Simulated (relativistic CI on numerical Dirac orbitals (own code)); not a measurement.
# Pu III: what numerical and physical settings do to a radial Dirac CI calculation

Reference input:

```
atom Pu  Z=94  charge=2  electrons=92
nucleus A=244  rms_radius_fm=5.8948
hamiltonian dirac-coulomb  breit=on  qed=on  c_scale=1
orbitals kli  potential=per-configuration
slater_scale 1
correlation none
mixing on
grid step=0.0125 r_max=86.5
scf mixing=0.4 start=green max_iterations=150 tolerance=2e-08 node_fill=0.05
configurations
  [Rn] 5f6
end
```

Computed lowest total energy -29586.08197 Ha, first excitation 1267.3 cm⁻¹, 14 SCF steps. Runs with settings changed; * marks those that are bad on purpose:

```
                                         Changed    Outcome  Lowest level    ΔE (Ha)  First excitation (cm⁻¹)  SCF steps  Message
                                 grid step 0.006  converged       5f⁶ ⁷F0  -0.000245                   1267.3         14         
                              iteration limit 20  converged       5f⁶ ⁷F0          0                   1267.3         14         
Breit term off, SCF mixing 0.7, Slater scale 0.6  converged       5f⁶ ⁵D0      -40.6                   2853.7         12         
                           SCF tolerance 1e-14 *  converged       5f⁶ ⁷F0   2.24e-09                   1267.3         51         
                                Slater scale 0 *  converged       5f⁶ ³P0      0.148                   6467.3         14
```

With so few configurations and no correlation, terms lie too far apart (by 10 to 50 % near neutrality), their order can be wrong, and levels of other configurations are missing.
